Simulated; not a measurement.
Consider the ligand exchange at the Sb–O bond: `CC[O][SbH][CH3]` + H₂S → `[CH3][SbH][SH]` + `CCO`.

Computed with an electronic-structure code on PBE0-D4/def2-TZVP structures; ΔE is electronic, products minus reactants. CCSD(T)/CBS is the MP2 limit (def2-TZVPP, def2-QZVPP) plus CCSD(T) − MP2 in def2-TZVPP, frozen cores. This one scheme is used for every species. Elements past krypton have def2 core potentials. For Sb outer-core shells are correlated without core-valence functions, which leaves a few kJ/mol of doubt a bond. One conformer a species, not always the lowest.

| species | HF/def2-QZVPP energy (Eh) |
| --- | --- |
| `CC[O][SbH][CH3]` | -433.04743 |
| H₂S | -398.71944 |
| `[CH3][SbH][SH]` | -677.62785 |
| `CCO` | -154.15646 |

**Question.** Work out ΔE.

**Answer.** ΔE = (-677.62785) + (-154.15646) − (-433.04743) − (-398.71944) = -0.01744 Eh = -10.9 kcal/mol. CCSD(T)/CBS gives -9.2 kcal/mol.

Largest T1 diagnostic among the species: 0.013.

The D4 term adds +1.5 kcal/mol with B3LYP and +1.0 kcal/mol with PBE0; it sums over pairs of atoms, weighted by their polarisabilities, and B3LYP, whose exchange is more repulsive, gets the larger term. From PBE to PBE0 (25 % exact exchange), in def2-TZVPP and without D4, ΔE moves by −0.9 kcal/mol.

B3LYP here is the variant with VWN-RPA as its local correlation; programs differ in this.

Wall-clock times of runs on species here (3 to 14 atoms): PBE0-D4/def2-TZVPP single point (4 runs), 0.25 to 3.5 s each on 2 threads, plus one NVIDIA H100 GPU for one of the runs; PBE0-D4/def2-TZVP vibrational analysis (3 runs), 2.9 s to 2.2 min each on 2 threads. They ran on AMD EPYC 7R13 or Arm Neoverse V1 (where recorded). Some hosts and some GPUs were shared, and the program was a development build.
